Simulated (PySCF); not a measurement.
## How methods differ on the ionisation energy of Hs⁶⁵⁺

Hs⁶⁵⁺ [Kr] 4d7 [4d3/2^4 4d5/2^3, M_J = 9/2] → Hs⁶⁶⁺ [Kr] 4d6 [4d3/2^4 4d5/2^2, M_J = 4], as a difference of total energies. Computed with PySCF 2.14 in an uncontracted even-tempered set (15 s from 12 bohr⁻², ratio 2.8; 14 p from 16 bohr⁻², ratio 2.8; 9 d from 16 bohr⁻², ratio 2.8; 3 f from 64 bohr⁻², ratio 3), with the two-component X2C-1e Hamiltonian. Correlated levels: [Ar] 3d10 frozen; the 86 highest virtual spinors dropped. "Screened" scales the spin-orbit matrix elements by Boettger's factors to mimic the two-electron term; Breit and QED terms are absent.

| method | ionisation energy (eV) |
| --- | --- |
| GHF (spin-free) | 4658.8 |
| GMP2 (spin-free) | 4659.2 |
| GHF (screened spin-orbit) | 4609.0 |
| GMP2 (screened spin-orbit) | 4608.8 |

Breit and QED terms and the two-electron picture change are absent.

The spin-free rows relax to the high-spin LS determinant and lack the spin-orbit shift.

The labels give the starting determinants; with spin-orbit coupling the two ends relaxed to ⟨J²⟩ = 24.75, ⟨L²⟩ = 17.14, ⟨S²⟩ = 2.81 and ⟨J²⟩ = 20.00, ⟨L²⟩ = 14.41, ⟨S²⟩ = 3.04.

For comparison: 4610 ± 30 eV (theoretical estimate listed by NIST; NIST Atomic Spectra Database, ionization energies).
